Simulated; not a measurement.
**A barrier at the coupled-cluster level**

Start structure (InSiH5Cl2, singlet), relaxed at PBE0-D4/def2-TZVP:

```
9
angstrom
In 0.1437 -0.7590 -2.5087
H -2.0393 -0.6659 -0.7337
Cl -2.5444 0.4289 -1.2764
Cl -0.6158 -2.1773 -0.5638
H -0.3842 0.4973 1.5309
Si 1.0042 0.6229 1.0350
H 0.9804 0.7916 -0.4519
H 1.8103 -0.5753 1.3638
H 1.6453 1.8366 1.6047
```

The step: InCl + SiH₄ + HCl → SiH₃Cl ([SiH3][Cl]) + InCl + H₂; bonds formed: In1–Cl3, H2–H5, Cl4–Si6; bonds broken: In1–Cl4, H2–Cl3, H5–Si6. Program: an electronic-structure code. Basis: def2-TZVPP and def2-QZVPP. Cores are frozen in the correlated methods. Filled d shells of the heavier atoms are correlated. Core potentials replace the inner electrons of the atoms past krypton. The def2 sets are not built for correlating such inner shells, so the correlated values are less sure here. Extrapolation: Hartree–Fock as exp(−7.88 √X), correlation as X^−2.97. Energies below are by CCSD(T) at an estimated basis limit (MP2 extrapolated from triple and quadruple zeta, plus CCSD(T) − MP2 in triple zeta).

Task: What are the electronic barrier and the energy of the step, from the start structure to the end structure? (Judge from chemistry; the value comes from the calculation.)

Result: Computed: Barrier 119.1 kJ/mol; step energy -59.5 kJ/mol (downhill); reverse barrier, their difference, 178.6 kJ/mol. Barrier and step energy count from the start structure, the reverse barrier from the end structure.

The saddle point: One imaginary mode of 402i cm⁻¹.
| pair | start (Å) | saddle (Å) | end (Å) |
| --- | --- | --- | --- |
| In1–Cl3 | 3.19 | 2.67 | 2.45 |
| H2–H5 | 3.04 | 0.90 | 0.75 |
| Cl4–Si6 | 3.61 | 2.40 | 2.08 |
| In1–Cl4 | 2.52 | 2.74 | 3.25 |
| H2–Cl3 | 1.32 | 1.69 | 3.16 |
| H5–Si6 | 1.48 | 1.68 | 4.17 |

Zero-point energy (harmonic, PBE0-D4): ZPE is 108.5 kJ/mol at the start and 110.3 kJ/mol at the saddle, so the barrier goes from 119.1 to 120.9 kJ/mol.

T1 diagnostic: at most 0.014.

Labels in which every atom is bracketed show which atoms are joined, not bond orders.

For scale, one of the runs: CCSD(T)/def2-TZVPP, 246 basis functions, launched by `dft run in.yaml --threads 8 --pin off --events-out ev --progress --plain --max-ram 19148MiB`. The run took 110 s on 8 CPU threads of an Arm Neoverse V1 (shared host), with 4.9 GiB of host memory at its peak.
